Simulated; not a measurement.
The mean radii <r> (bohr) of the occupied orbitals of an atom or ion are listed with their occupations. Calculated with a radial shooting solver on a logarithmic mesh with Libxc functionals: Dirac Kohn-Sham, PBE, spin-unpolarised, spherical densities, finite nucleus; Fermi nuclear charge, rms radius of each element as measured or else 0.836 A^(1/3) + 0.57 fm.

orbital  occ.      <r>
1s1/2       2  0.01281
2s1/2       2  0.05290
2p1/2       2  0.04254
2p3/2       4  0.05333
3s1/2       2   0.1380
3p1/2       2   0.1292
3p3/2       4   0.1486
3d3/2       4   0.1278
3d5/2       6   0.1334
4s1/2       2   0.2987
4p1/2       2   0.2961
4p3/2       4   0.3337
4d3/2       4   0.3287
4d5/2       6   0.3397
4f5/2       6   0.3250
4f7/2       8   0.3303
5s1/2       2   0.6142
5p1/2       2   0.6352
5p3/2       4   0.7147
5d3/2       4   0.7894
5d5/2       6   0.8170
6s1/2       2    1.348
6p1/2       2    1.501
6p3/2       4    1.752
5f5/2       3    1.209
5f7/2       4    1.248
7s1/2       1    3.550
6d3/2     0.4    2.735
6d5/2     0.6    2.901

Name the element and its charge. Open shells, if any, are shared by 2j + 1.

Answer. Z = 96, curium, charge +1: Cm+ in [Rn] 5f7 6d1 7s1. The 1s radius gives Z: for a bare nucleus <r> = (2 gamma + 1)/(2Z) with gamma = sqrt(1 - (Z/c)^2), 0.01264 bohr for Z = 96, and screening makes it slightly larger (0.01281 here). The occupations add up to 95, and the charge is Z minus that.

Timing: the calculation behind this took 0.23 s of wall time on one thread (processor not recorded).
